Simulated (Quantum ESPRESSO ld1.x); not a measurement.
Task: These are the eigenvalues of the occupied orbitals of an atom or ion with whole-number occupations (eV). Method: scalar-relativistic Kohn-Sham, LDA (Slater exchange, Perdew-Wang correlation), spin-polarised, spherical densities, point nucleus; computed with ld1.x of Quantum ESPRESSO 7.5.

orbital  eigenvalue
1s up       -128892
1s down     -128892
2s up      -24504.1
2s down    -24504.0
2p up      -20020.8
2p down    -20020.8
3s up      -6274.61
3s down    -6273.80
3p up      -5044.08
3p down    -5043.23
3d up      -4051.05
3d down    -4050.36
4s up      -1641.15
4s down    -1640.53
4p up      -1240.21
4p down    -1239.64
4d up      -862.969
4d down    -862.338
4f up      -471.726
4f down    -470.854
5s up      -376.438
5s down    -373.754
5p up      -249.719
5p down    -246.370
5d up      -123.608
5d down    -119.691
6s up      -58.9513
6s down    -55.1417
6p up      -28.5008
6p down    -25.4382
5f up       -9.6074
7s up       -6.1246
6d up       -3.8756
7p up       -2.1477

Which element is it, and in what charge state? The configuration may be excited. Open shells, if any, are filled with parallel spins first.

Result: Z = 96, curium, charge 0: Cm in [Rn] 5f7 6d1 7s1 7p1. The list shows which subshells hold electrons but not how many an open one holds; the 1s level, -4736.7 hartree, gives Z - s = 97.3 by -(Z - s)^2/2, which with screening and relativity narrows Z to a few neighbours, and the depths of the outer levels then fix element, charge and occupations together.

Run time: the run behind this took 2.2 s of wall time on one thread (processor not recorded).
